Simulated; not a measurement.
Results of a calculation; reference values are marked as such.
All-electron atom: Co3+ in [Ar] 3d6.

Code: a radial shooting solver on a logarithmic mesh with Libxc functionals. Model: Dirac Kohn-Sham, XLYP, spin-unpolarised, spherical densities, point nucleus; open shells are shared between the two j in proportion to 2j + 1.

Energy parts (Ry):
part                       energy
total                 -2782.97313
kinetic                2825.07886
electron-nucleus      -6604.04861
Hartree                1113.81968
exchange-correlation   -117.82306

Orbitals (lengths in bohr, moments of r in powers of bohr; r(max) is where P^2 peaks):
orbital  occ.  eigenvalue (Ry)   r(max)
1s1/2       2        -561.1208  0.03677
2s1/2       2        -68.97531   0.2132
2p1/2       2        -60.23181   0.1702
2p3/2       4        -59.14099   0.1727
3s1/2       2        -10.33323   0.6668
3p1/2       2         -7.71417   0.6703
3p3/2       4         -7.57432   0.6777
3d3/2     2.4         -3.33190   0.6518
3d5/2     3.6         -3.31564   0.6542
4s1/2       0         -2.42385    1.963
4p1/2       0         -1.88199    2.240
4p3/2       0         -1.86725    2.260

The highest occupied level is 3d5/2 at -45.112 eV. Summed over all electrons, <r^2> = 13.24 bohr^2, which gives a Langevin (diamagnetic) susceptibility term of -10.5 x 10^-6 cm^3/mol. For comparison, the ionisation energy in NIST's Atomic Spectra Database is 51.3 eV (semi-empirical). In exact Kohn-Sham theory the highest level is minus the ionisation energy, but local and semilocal functionals leave it too shallow, through self-interaction and a potential that decays too fast; potentials with the right tail come closer.

Beside tabulated values, note that spin-unpolarised runs miss the spin-polarisation part of the exchange energy of open shells.

Run time: the calculation behind this took 0.11 s of wall time on one thread (processor not recorded).
